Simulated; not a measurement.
C2H7InO can be A, `[CH3][InH][CH2]O`, or B, `OC[CH2][InH2]`.

Isolated molecules relaxed with PBE0-D4/def2-TZVP; ΔE leaves out vibrations. CBS: MP2 limit from def2 TZ/QZ plus the TZ coupled-cluster correction, frozen cores. DFT in def2-TZVPP. B3LYP here is the variant with VWN-RPA as its local correlation; programs differ in this. def2 core potentials past Kr. For In outer-core shells are correlated without core-valence functions, which leaves a few kJ/mol of doubt a bond. One conformer a species, not always the lowest. Close contacts that the SMILES don't draw, and that count in the energies: In···O 2.48 Å in `OC[CH2][InH2]`.

Task: Which is lower in electronic energy at CCSD(T)/CBS, and by how much? (An estimate is asked.)

Result: the program gave: B, by 6.8 kcal/mol.

Task: Give E(B) − E(A) in kcal/mol with PBE-D4, PBE0-D4, ωB97M-V, r2SCAN-D4, CCSD(T)/def2-TZVPP, B3LYP-D4, B2PLYP. (Best estimate.)

Result: The calculation gave: PBE-D4 -4.6, PBE0-D4 -5.9, ωB97M-V -7.0, r2SCAN-D4 -6.3, CCSD(T)/def2-TZVPP -6.5, B3LYP-D4 -4.9, B2PLYP -5.0. None reverses the order clearly.

Largest T1 diagnostic: 0.013.

The D4 term adds −1.1 kcal/mol with B3LYP and −0.5 kcal/mol with PBE0; it sums over pairs of atoms, weighted by their polarisabilities, and B3LYP, whose exchange is more repulsive, gets the larger term. From PBE to PBE0 (25 % exact exchange), in def2-TZVPP and without D4, E(B) − E(A) moves by −1.4 kcal/mol.

Wall times of runs on species here (11 atoms): PBE-D4/def2-TZVPP single point (2 runs), 2.4 to 2.7 s each; B3LYP-D4/def2-TZVPP single point (2 runs), 4.6 to 5.5 s each; wB97M-V/def2-TZVPP single point (2 runs), 11 to 13 s each; CCSD(T)/def2-TZVPP single point (2 runs), 2.8 to 3.7 min each. They ran on 4 threads of Arm Neoverse V1 or Arm Neoverse V2. The hosts were shared, and the program was a development build.
